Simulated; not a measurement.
Md64+, configuration [Kr] 4d1 (the NIST ground configuration).

All-electron calculation, non-relativistic Kohn-Sham, LDA (Slater exchange, Perdew-Wang correlation), spin-unpolarised, spherical densities, point nucleus; relativity is left out, which matters for an element this heavy. Program: a radial shooting solver on a logarithmic mesh with Libxc functionals.

Energy parts (hartree):
| part | energy |
|---|---|
| total | -28566.1274 |
| kinetic | 28562.3247 |
| electron-nucleus | -61674.1814 |
| Hartree | 4880.6719 |
| exchange-correlation | -334.9427 |

Orbitals (lengths in bohr, moments of r in powers of bohr; <r^-3> diverges for s and p1/2; r(max) is where P^2 peaks; r(90%) holds 90 % of the orbital's charge):
1s: occ. 2; eigenvalue (hartree) -4621.144; r(max) 0.009943; <1/r> 100.4; r(90%) 0.0266
2s: occ. 2; eigenvalue (hartree) -932.9500; r(max) 0.05362; <1/r> 23.94; r(90%) 0.0953
2p: occ. 6; eigenvalue (hartree) -910.2228; r(max) 0.04144; <1/r> 23.99; r(90%) 0.0845; <r^-3> 37730
3s: occ. 2; eigenvalue (hartree) -339.7267; r(max) 0.1427; <1/r> 9.701; r(90%) 0.219
3p: occ. 6; eigenvalue (hartree) -328.9077; r(max) 0.1333; <1/r> 9.666; r(90%) 0.212; <r^-3> 9089
3d: occ. 10; eigenvalue (hartree) -309.1334; r(max) 0.1033; <1/r> 9.597; r(90%) 0.188; <r^-3> 1668
4s: occ. 2; eigenvalue (hartree) -169.5541; r(max) 0.2897; <1/r> 5.008; r(90%) 0.408
4p: occ. 6; eigenvalue (hartree) -164.5429; r(max) 0.2836; <1/r> 4.966; r(90%) 0.404; <r^-3> 3187
4d: occ. 1; eigenvalue (hartree) -155.7110; r(max) 0.2658; <1/r> 4.878; r(90%) 0.392; <r^-3> 570.4

The highest occupied level is 4d at -4237.1 eV. For comparison, the ionisation energy in NIST's Atomic Spectra Database is 4371 eV (theoretical). In exact Kohn-Sham theory the highest level is minus the ionisation energy, but local and semilocal functionals leave it too shallow, through self-interaction and a potential that decays too fast; potentials with the right tail come closer. The density falls to 0.001 e/bohr^3 at r = 0.76 bohr. Summed over all electrons, <r^2> = 1.221 bohr^2, which gives a Langevin (diamagnetic) susceptibility term of -0.967 x 10^-6 cm^3/mol. Virial ratio -V/T = 2.00013. The electron density at the nucleus is 7.461e+05 e/bohr^3.

Beside tabulated values, note that spin-unpolarised runs miss the spin-polarisation part of the exchange energy of open shells.

Run time: the calculation behind this needed 0.07 s on one thread (processor not recorded).
